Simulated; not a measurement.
Reactions of F2H4O2Si2 (`O[SiH2]O[SiH](F)F`).

Computed with an electronic-structure code on PBE0-D4/def2-TZVP structures; ΔE is electronic, products minus reactants. CBS: MP2 limit from def2 TZ/QZ plus the TZ coupled-cluster correction, frozen cores. This one scheme is used for every species. DFT in def2-TZVPP. For Br, Ge, Se outer-core shells are correlated without core-valence functions, which leaves a few kJ/mol of doubt a bond. Scalar relativity is left out up to krypton. One conformer a species, not always the lowest.

| reaction | CCSD(T)/CBS(def2) (kcal/mol) |
| --- | --- |
| `O[SiH2]O[SiH](F)F` + H₂Se → `O[SiH2][SeH]` + `O[SiH](F)F` | 14.1 |
| `O[SiH2]O[SiH](F)F` + `O[SiH2]S` → `O[SiH2][SiH](O)S` + `O[SiH](F)F` | 33.3 |
| `O[SiH2]O[SiH](F)F` + `CO[SiH2]S` → `CO[SiH2]S[SiH](F)F` + `O[SiH2]O` | ? |
| `O[SiH2]O[SiH](F)F` + `[SH][GeH3]` → `O[SiH2][S][GeH3]` + `O[SiH](F)F` | 12.9 |
| `O[SiH2]O[SiH](F)F` + `CN[SiH3]` → `CN([SiH3])[SiH2]O` + `O[SiH](F)F` | 12.6 |
| `O[SiH2]O[SiH](F)F` + `[SiH3]O[SiH2]S` → `O[SiH2]O[SiH2]S` + `F[SiH](F)O[SiH3]` | ? |
| `O[SiH2]O[SiH](F)F` + `O[SiH2]S` → `F[SiH](F)O[SiH2]S` + `O[SiH2]O` | 0.7 |
| `O[SiH2]O[SiH](F)F` + `FCBr` → `O[SiH2]C(F)Br` + `O[SiH](F)F` | ? |
| `O[SiH2]O[SiH](F)F` + `OBF` → `O[SiH2]B(O)F` + `O[SiH](F)F` | 38.4 |
| `O[SiH2]O[SiH](F)F` + `C=N` → `C=N[SiH](F)F` + `O[SiH2]O` | 20.4 |

Task: Fill in the missing values. (An estimate is asked.)

Result: Computed: `O[SiH2]O[SiH](F)F` + `CO[SiH2]S` → `CO[SiH2]S[SiH](F)F` + `O[SiH2]O`: +15.9 kcal/mol; `O[SiH2]O[SiH](F)F` + `[SiH3]O[SiH2]S` → `O[SiH2]O[SiH2]S` + `F[SiH](F)O[SiH3]`: -0.8 kcal/mol; `O[SiH2]O[SiH](F)F` + `FCBr` → `O[SiH2]C(F)Br` + `O[SiH](F)F`: +33.6 kcal/mol.

Largest T1 diagnostic: 0.013, for `O[SiH2]B(O)F`.

Wall-clock times of runs on species here (3 to 14 atoms): PBE0-D4/def2-TZVPP single point (23 runs), 0.56 to 10 s each on 2 to 4 threads, plus one NVIDIA H100 GPU for 2 of the runs; PBE0-D4/def2-TZVP vibrational analysis (16 runs), 4.5 s to 5.7 min each on 2 to 4 threads, plus one NVIDIA H100 GPU for one of the runs. They ran on various AMD EPYC, Arm Neoverse and Intel Xeon processors (where recorded). Some hosts and some GPUs were shared, and the program was a development build.
